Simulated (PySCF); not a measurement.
Highest harmonic wavenumber (cm⁻¹) of eight boron compounds: PBE-D3(BJ) beside B3LYP-D3(BJ), computed with PySCF for isolated molecules in the bases named; differences from unrounded values. The eight are the first of their class met in an unordered collection, after screening for sound electronic states; none was chosen by its value. Each level has its own optimised geometry.

```json
[
 {"molecule": "B(H)(Br)(vinyl) (C2H4BBr), SMILES C=CBBr", "basis": "def2-SVP", "B3LYP-D3(BJ)": "3222"},
 {"molecule": "B(AsH2)2(F) (As2BFH4), SMILES FB([AsH2])[AsH2]", "basis": "def2-SVP", "B3LYP-D3(BJ)": "2208"},
 {"molecule": "B(F)2(NMe2) (C₂H₆BF₂N), SMILES CN(B(F)F)C", "basis": "def2-SVP", "B3LYP-D3(BJ)": "3154"},
 {"molecule": "C₂H₇BClN, SMILES B(N(C)C)Cl", "basis": "def2-SVP", "B3LYP-D3(BJ)": "3165"},
 {"molecule": "B(Et)(OH)(NH2) (C2H8BNO), SMILES CCB(N)O", "basis": "def2-SVP", "B3LYP-D3(BJ)": "3855"},
 {"molecule": "B(Me)(vinyl)(OH) (C3H7BO), SMILES C=CB(C)O", "basis": "def2-SVP", "B3LYP-D3(BJ)": "3852"},
 {"molecule": "B(Me)(OMe)(NH2) (C2H8BNO), SMILES COB(C)N", "basis": "def2-SVP", "B3LYP-D3(BJ)": "3705"},
 {"molecule": "B(Me)(vinyl)(NH2) (C3H8BN), SMILES C=CB(C)N", "basis": "def2-SVP", "B3LYP-D3(BJ)": "3683"}
]
```

Estimate the PBE-D3(BJ) values and say how PBE-D3(BJ) differs from B3LYP-D3(BJ) over the set. (An estimate is asked for; the answer gives what the named calculation found.)


```tsv
molecule	PBE-D3(BJ)	difference
B(H)(Br)(vinyl) (C2H4BBr), SMILES C=CBBr	3154	-68
B(AsH2)2(F) (As2BFH4), SMILES FB([AsH2])[AsH2]	2162	-46
B(F)2(NMe2) (C₂H₆BF₂N), SMILES CN(B(F)F)C	3094	-60
C₂H₇BClN, SMILES B(N(C)C)Cl	3096	-69
B(Et)(OH)(NH2) (C2H8BNO), SMILES CCB(N)O	3744	-111
B(Me)(vinyl)(OH) (C3H7BO), SMILES C=CB(C)O	3737	-115
B(Me)(OMe)(NH2) (C2H8BNO), SMILES COB(C)N	3634	-71
B(Me)(vinyl)(NH2) (C3H8BN), SMILES C=CB(C)N	3607	-76
```
PBE-D3(BJ) lies below B3LYP-D3(BJ) in 8 and above it in 0 of the eight; the mean signed difference is -77 and the largest -115 cm⁻¹.
